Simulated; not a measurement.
No4+, configuration [Rn] 5f12 (the NIST ground configuration).

All-electron calculation, scalar-relativistic Kohn-Sham, XLYP, spin-polarised, spherical densities, finite nucleus; open shells are filled with parallel spins first (spin-orbit coupling, left out, can overturn this in heavy ions); Fermi nuclear charge, rms radius 5.9 fm (estimated from 0.836 A^(1/3) + 0.57 fm). Program: a radial shooting solver on a logarithmic mesh with Libxc functionals.

Energy parts (eV):
part                       energy
total                  -994338.57
kinetic                1228850.72
electron-nucleus      -2567495.85
Hartree                 359891.60
exchange-correlation    -15585.04

Orbitals (lengths in bohr, moments of r in powers of bohr):
| orbital | occ. | eigenvalue (eV) | <r^4> |
|---|---|---|---|
| 1s down | 1 | -150007.7 | 1.105e-07 |
| 1s up | 1 | -150007.7 | 1.105e-07 |
| 2s up | 1 | -29267.37 | 0.00001431 |
| 2s down | 1 | -29267.35 | 0.00001431 |
| 2p up | 3 | -23310.07 | 0.00001473 |
| 2p down | 3 | -23310.05 | 0.00001473 |
| 3s up | 1 | -7659.323 | 0.0005037 |
| 3s down | 1 | -7658.988 | 0.0005036 |
| 3p up | 3 | -6043.252 | 0.0006586 |
| 3p down | 3 | -6042.891 | 0.0006586 |
| 3d up | 5 | -4859.412 | 0.0005176 |
| 3d down | 5 | -4859.125 | 0.0005176 |
| 4s up | 1 | -2097.249 | 0.009678 |
| 4s down | 1 | -2097.036 | 0.009679 |
| 4p up | 3 | -1571.724 | 0.01431 |
| 4p down | 3 | -1571.551 | 0.01430 |
| 4d up | 5 | -1120.594 | 0.01751 |
| 4d down | 5 | -1120.398 | 0.01750 |
| 4f up | 7 | -670.3475 | 0.01737 |
| 4f down | 7 | -670.0303 | 0.01735 |
| 5s up | 1 | -523.3127 | 0.1539 |
| 5s down | 1 | -522.3434 | 0.1535 |
| 5p up | 3 | -353.5682 | 0.2644 |
| 5p down | 3 | -352.3512 | 0.2638 |
| 5d up | 5 | -197.2753 | 0.4963 |
| 5d down | 5 | -195.9150 | 0.4964 |
| 6s up | 1 | -110.7879 | 3.392 |
| 6s down | 1 | -109.7340 | 3.434 |
| 6p up | 3 | -69.7620 | 8.404 |
| 6p down | 3 | -69.0453 | 8.571 |
| 5f up | 7 | -54.3798 | 2.408 |
| 5f down | 5 | -53.1018 | 2.494 |
| 6d up | 0 | -36.0094 | 36.63 |
| 7s up | 0 | -35.8323 | 83.61 |
| 6d down | 0 | -35.6921 | 37.65 |
| 7s down | 0 | -35.6615 | 84.80 |

The highest occupied level is 5f down at -53.102 eV. The electron density at the nucleus is 1.638e+07 e/bohr^3 (large components only).

Timing: the run behind this took 0.37 s (wall time) on one thread (processor not recorded).
